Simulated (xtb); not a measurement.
Sb, charge +1, triplet. Base run: GFN1-xTB run with xtb.

Here is a job for xtb.
```
$ xtb mol.xyz --gfn 1 --chrg 1 --uhf 2 --json

# file mol.xyz
1

Sb     0.00000000     0.00000000     0.00000000
```

The base run was repeated with changes; each row names its change, and settings that it needs were set with it.

```
change                        ΔE vs base (kcal/mol)  SCF cycles
----------------------------  ---------------------  ----------
base                                          0.000          48
charge = 0; multiplicity = 2                 -319.0           3
charge = 2; multiplicity = 2                  577.5          51
charge = 1; multiplicity = 1                  -1.14          48
```

All states are at the same geometry, so the differences are vertical. In GFN-xTB differences between charges lack an empirical shift and aren't ionisation energies, and spin states lack spin polarisation.
